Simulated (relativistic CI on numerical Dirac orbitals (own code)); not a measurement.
Sensitivity of the levels of Es LXXIX to α and to the nuclear radius

Method of calculation: Dirac-Coulomb-Breit CI, orbitals from a KLI potential per configuration, derivatives by finite differences, unscaled Slater integrals, QED left out (own radial code, finite nucleus).

Configurations in the expansion (outside the closed core [Ne]): 3s²3p⁶3d³, 3s²3p⁵3d⁴, 3s3p⁶3d⁴, 3p⁶3d⁵, 3s²3p⁶3d²4s, 3s²3p⁶3d²4p, 3s²3p⁶3d²4d, 3s²3p⁵3d³4s. Levels of other configurations are missing.

With x = (α/α₀)² − 1 an excitation energy changes as ω = ω₀ + qx; K = 2q/ω₀ is the relative enhancement. Terms are leading LS components, so labels can repeat. The field-shift factor is F = δν/δ⟨r²⟩ for the transition from the lowest level.

Lowest level 3s²3p⁶3d³ ²D3/2.

```csv
Level,ω₀ (cm⁻¹),q (cm⁻¹),K,F (GHz/fm²)
3s²3p⁶3d³ ⁴F5/2,2218629,2.415e+06,2.18,262
3s²3p⁶3d³ ⁴P3/2,2289806,2.418e+06,2.11,262
3s²3p⁶3d³ ²H9/2,2313818,2.377e+06,2.05,263
3s²3p⁶3d³ ²G7/2,2333092,2.396e+06,2.05,263
3s²3p⁶3d³ ⁴P1/2,2354109,2.413e+06,2.05,261
3s²3p⁶3d³ ²D5/2,2658208,2.441e+06,1.84,270
3s²3p⁵3d⁴ ²P°3/2,3466355,389700,0.225,226
3s²3p⁶3d³ ⁴F7/2,4533035,4.827e+06,2.13,526
3s²3p⁶3d³ ⁴F9/2,4585264,4.812e+06,2.1,527
3s²3p⁶3d³ ⁴P3/2,4664526,4.847e+06,2.08,525
3s²3p⁶3d³ ²H11/2,4683771,4.792e+06,2.05,530
3s²3p⁶3d³ ²P1/2,4698629,4.841e+06,2.06,525
3s²3p⁶3d³ ⁴P5/2,4701045,4.834e+06,2.06,522
```

At this charge energies of transitions that change n are usually good to better than 1 %, and those within a shell (Δn = 0) to a few per cent.
